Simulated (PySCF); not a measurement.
Can point charges reproduce the dipole moment of SiEt2(OEt)2 (`CCO[Si](CC)(CC)OCC`)?

Coordinates (PBE0-D3(BJ)/def2-SVP, Å) and charges (e) from the PBE0/pcSseg-1 density (PySCF):

```csv
atom,x,y,z,Mulliken,IAO,Hirshfeld,ESP-fitted
Si1,0.190,-0.071,0.253,+1.3104,+1.4337,+0.4815,+0.4679
C2,0.260,0.129,2.113,-0.6111,-0.5728,-0.1634,-0.0621
C3,0.237,1.572,2.615,-0.2941,-0.3960,-0.1141,-0.2505
H4,1.148,-0.406,2.497,+0.1370,+0.1375,+0.0349,+0.0192
H5,-0.612,-0.422,2.507,+0.1467,+0.1485,+0.0398,+0.0592
H6,0.205,1.620,3.715,+0.1148,+0.1338,+0.0361,+0.0651
H7,1.127,2.134,2.290,+0.1133,+0.1294,+0.0356,+0.0619
H8,-0.641,2.106,2.224,+0.1319,+0.1468,+0.0375,+0.0669
C9,1.841,0.111,-0.623,-0.6305,-0.5819,-0.1676,+0.0790
C10,2.509,1.474,-0.458,-0.3031,-0.3976,-0.1132,-0.3703
H11,1.663,-0.107,-1.691,+0.1401,+0.1425,+0.0367,-0.0042
H12,2.513,-0.693,-0.271,+0.1350,+0.1388,+0.0350,-0.0033
H13,3.438,1.553,-1.044,+0.1192,+0.1360,+0.0373,+0.0852
H14,1.842,2.289,-0.782,+0.1223,+0.1368,+0.0381,+0.0965
H15,2.771,1.674,0.593,+0.1207,+0.1311,+0.0376,+0.0979
O16,-0.884,1.077,-0.285,-0.6567,-0.6418,-0.2187,-0.4051
C17,-1.332,1.193,-1.614,+0.0099,-0.0318,+0.0095,+0.3479
C18,-2.455,2.201,-1.680,-0.2813,-0.4124,-0.1212,-0.4470
H19,-0.500,1.513,-2.272,+0.1004,+0.1116,+0.0314,-0.0040
H20,-1.676,0.211,-1.987,+0.1135,+0.1252,+0.0335,-0.0051
H21,-2.817,2.316,-2.713,+0.1069,+0.1374,+0.0432,+0.1040
H22,-3.297,1.878,-1.049,+0.1200,+0.1436,+0.0410,+0.1247
H23,-2.115,3.182,-1.317,+0.1167,+0.1411,+0.0394,+0.1116
O24,-0.476,-1.545,-0.164,-0.6583,-0.6476,-0.2279,-0.4729
C25,0.053,-2.814,0.111,+0.0101,-0.0280,+0.0101,+0.4319
C26,-0.918,-3.876,-0.352,-0.2818,-0.4128,-0.1213,-0.4225
H27,1.027,-2.949,-0.399,+0.1020,+0.1128,+0.0317,-0.0457
H28,0.245,-2.931,1.196,+0.1000,+0.1121,+0.0326,-0.0444
H29,-0.527,-4.885,-0.147,+0.1075,+0.1376,+0.0436,+0.0978
H30,-1.883,-3.762,0.164,+0.1202,+0.1439,+0.0409,+0.1133
H31,-1.098,-3.784,-1.434,+0.1184,+0.1427,+0.0404,+0.1070
```

Problem. Compute μ = Σ q r for each scheme (1 e·Å = 4.803 D) and compare with the dipole of the full density.

Solution. The full density gives (1.15, -0.87, -0.30) D, 1.48 D in size; dipole vectors point from the negative to the positive end.

```
    scheme    μx     μy     μz  size (D)  share of the full size (%)  angle to the full dipole (°)
  Mulliken  0.66  -1.14  -0.91      1.60                         108                            31
       IAO  1.45  -1.31  -0.49      2.01                         136                             5
 Hirshfeld  0.49  -0.51  -0.23      0.75                          51                            10
ESP-fitted  1.16  -0.86  -0.30      1.47                         100                             0
```

Problem. Which set comes closest?

Solution. Length of the difference vector: ESP-fitted 0.01 D, IAO 0.56 D, Hirshfeld 0.75 D, Mulliken 0.82 D. Closest: ESP-fitted. 

Problem. What is left for the Hirshfeld atoms' own dipoles?

Solution. The Hirshfeld atoms' densities add up to the full density, so μ = Σ q r + Σ (atomic dipoles). The atomic dipoles sum to (1.15, -0.87, -0.30) − (0.49, -0.51, -0.23) = (0.66, -0.36, -0.07) D, 0.75 D in size.

Problem. With the origin at the mean of the coordinates, (-0.005, 0.000, 0.000) Å, which are the largest single terms, by size, of the IAO dipole along the direction of the full one?

Solution. C18 +5.69, C9 -4.20, O16 +3.90, C26 -3.26, C3 +2.42 D; all 31 atoms together +2.00 D. The single terms depend on the origin, their sum doesn't.

Problem. Give the size of the full dipole in other units.

Solution. 1.48 D = 0.581 au = 0.307 e·Å = 4.92 × 10⁻³⁰ C·m.

One conformer (not necessarily the lowest) at the PBE0-D3(BJ)/def2-SVP geometry, without solvent, vibrations or thermal averaging.

Cost: the PBE0/pcSseg-1 NMR shielding run behind this (31 atoms in its input) needed 1.7 min (wall time) on 2 threads of AMD EPYC 7R43, with a peak memory of 2.3 GiB. The host was shared with other jobs.
